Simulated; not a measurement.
Input:

Input:
```yaml
crystal:
  periodic: [false, false, false]
  atoms:
    - {symbol: C, position_ang: [0.43253865, 1.09436672, -0.08055922]}
    - {symbol: C, position_ang: [-0.90353315, 0.83320993, 0.07923344]}
    - {symbol: C, position_ang: [-0.92830556, -0.57986504, 0.12239808]}
    - {symbol: N, position_ang: [0.28165563, -1.11793930, -0.00019936]}
    - {symbol: N, position_ang: [1.11734653, -0.05207385, -0.12591185]}
    - {symbol: H, position_ang: [-1.71798064, 1.52986959, 0.15220765]}
    - {symbol: H, position_ang: [-1.78368185, -1.22649100, 0.23838672]}
    - {symbol: H, position_ang: [2.10444773, -0.19955620, -0.23424960]}
basis:
  gaussian:
    orbitals: def2-TZVPD
hamiltonian:
  xc: {name: r2SCAN0}
magnetization: {spin_polarized: true, initial_magnetization: 1}
output: {forces: true}
```

Question: Which total energy does the run end on?

Answer: -225.43716 Eh (r2SCAN0/def2-TZVPD). The basis has 212 functions.
